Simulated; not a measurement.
No76+, 26 electrons, occupied as [Ar] 3d8. Calculated with a radial shooting solver on a logarithmic mesh with Libxc functionals: scalar-relativistic Kohn-Sham, PBE, spin-unpolarised, spherical densities, point nucleus.

Normalised radial functions P(r) = r R(r), r in bohr:

r	2p	3p	4s
0.001257	0.0839	0.0471	0.5422
0.001787	0.1446	0.0811	0.6346
0.002541	0.2480	0.1388	0.7156
0.003613	0.4212	0.2351	0.7609
0.005138	0.7042	0.3913	0.7323
0.007306	1.1484	0.6327	0.5788
0.01039	1.8014	0.9773	0.2520
0.01477	2.6651	1.4033	-0.2516
0.021	3.6183	1.7897	-0.8126
0.02986	4.3386	1.8522	-1.1139
0.04246	4.3561	1.1860	-0.7199
0.06038	3.4017	-0.3951	0.4669
0.08585	1.8651	-2.2790	1.5319
0.1221	0.6221	-3.0836	0.8841
0.1736	0.1031	-2.1620	-1.3827
0.2448	0.0069	-0.7713	-2.4755
0.3482	0.0001	-0.1080	-1.3267
0.495	0.0000	-0.0042	-0.2272
0.7039	0.0000	0.0000	-0.0092

2p: eigenvalue -28932 eV, 0 radial nodes, <r> = 0.0467 bohr, 90 % of the charge inside 0.0766 bohr. 3p: eigenvalue -11233.0 eV, 1 radial node at r = 0.0561 bohr, <r> = 0.128 bohr, 90 % of the charge inside 0.191 bohr. 4s (empty): eigenvalue -6544.5 eV, 3 radial nodes at r = 0.0125, 0.0535, 0.142 bohr, <r> = 0.239 bohr, 90 % of the charge inside 0.338 bohr.

The calculation behind this took 0.09 s of wall time on one thread (processor not recorded).
